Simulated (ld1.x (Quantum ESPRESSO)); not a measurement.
# Pseudopotential generation for Ti (Z = 22): PAW, PBE, scalar-relativistic.

The input file (ld1.x (Quantum ESPRESSO) 7.5):

```
&input
   title='Ti', zed=22., rel=1, dft='PBE', iswitch=3,
   config='[Ar] 3d2.5 4s1.5 4p0',
   nld=3, rlderiv=2.40, eminld=-6.0, emaxld=5.0, deld=0.02
 /
 &inputp
   pseudotype=3, lpaw=.true., tm=.true., lloc=-1, rcloc=0.25,
   nlcc=.true., new_core_ps=.true., rcore=0.25,
   which_augfun='PSQ', rmatch_augfun=0.35,
   file_pseudopw='Ti.UPF', file_wfcaegen='ae.wfc', file_wfcncgen='nc.wfc', file_beta='beta', file_chi='chi', file_wfcusgen='us.wfc'
 /
6
3S  1  0   2.00   0.00  0.30  0.35  0.0
4S  2  0   1.50   0.00  0.30  0.35  0.0
3P  2  1   6.00   0.00  1.70  2.20  0.0
4P  3  1   0.00   0.00  1.70  2.20  0.0
3D  3  2   2.50   0.00  1.65  1.85  0.0
3D  3  2   0.00   4.65  1.65  1.85  0.0
 &test
   configts(1)='3s2 3p6 3d2.5 4s1.5 4p0'
 /
```

Command:

```bash
ld1.x < Ti.in > Ti.out
```

Resulting log (shortened: banner, matrices, multipoles, cross overlaps and the repeated all-electron block are left out):

```
[... start of the log left out ...]
     Exc  =     -83.990887 Ry,     -41.995444 Ha,   -1142.754238 eV

     normalization and overlap integrals

     s(1S/1S) =  1.000000  <r> =   0.0696  <r2> =    0.0065  r(max) =   0.0455
     s(2S/2S) =  1.000000  <r> =   0.3249  <r2> =    0.1248  r(max) =   0.2682
     s(2P/2P) =  1.000000  <r> =   0.2899  <r2> =    0.1037  r(max) =   0.2196
     s(3S/3S) =  1.000000  <r> =   1.0105  <r2> =    1.1791  r(max) =   0.8685
     s(3P/3P) =  1.000000  <r> =   1.0931  <r2> =    1.4110  r(max) =   0.9016
     s(3D/3D) =  1.000000  <r> =   1.7672  <r2> =    4.4146  r(max) =   0.9965
     s(4S/4S) =  1.000000  <r> =   3.6376  <r2> =   15.3188  r(max) =   2.9935
     s(4P/4P) =  1.000000  <r> =   5.1647  <r2> =   31.5925  r(max) =   3.9907

     ------------------------ End of All-electron run ------------------------

     --------------------- Generating PAW atomic setup --------------------

      Generating local potential from pseudized AE potential:
      Matching radius rcloc =   0.2500

      Local pseudo, rcloc= 0.249 Estimated cut-off energy=   374.78 Ry

      Computing core charge for nlcc:

       r > 0.25 : true rho core
      Core charge pseudized with two Bessel functions
      Integrated core pseudo-charge :   8.46
      Wfc-us  3S rcutus= 0.353  Estimated cut-off energy=   506.93 Ry
      l=   0 integral=    0.000014155 r(ikk)     0.400099324

 %%%%%%%%%%%%%%%%%%%%%%%%%%%%%%%%%%%%%%%%%%%%%%%%%%%%%%%%%%%%%%%%%%%%%%%%%%%%%%
     Error in routine compute_chi (1):
     chi too large beyond r_c
 %%%%%%%%%%%%%%%%%%%%%%%%%%%%%%%%%%%%%%%%%%%%%%%%%%%%%%%%%%%%%%%%%%%%%%%%%%%%%%

     stopping ...
```

The run stopped because the function χ = (ε − T − V_loc)φ does not vanish beyond the cutoff radius.

The run took about 0.11 s on one core of a shared server CPU.
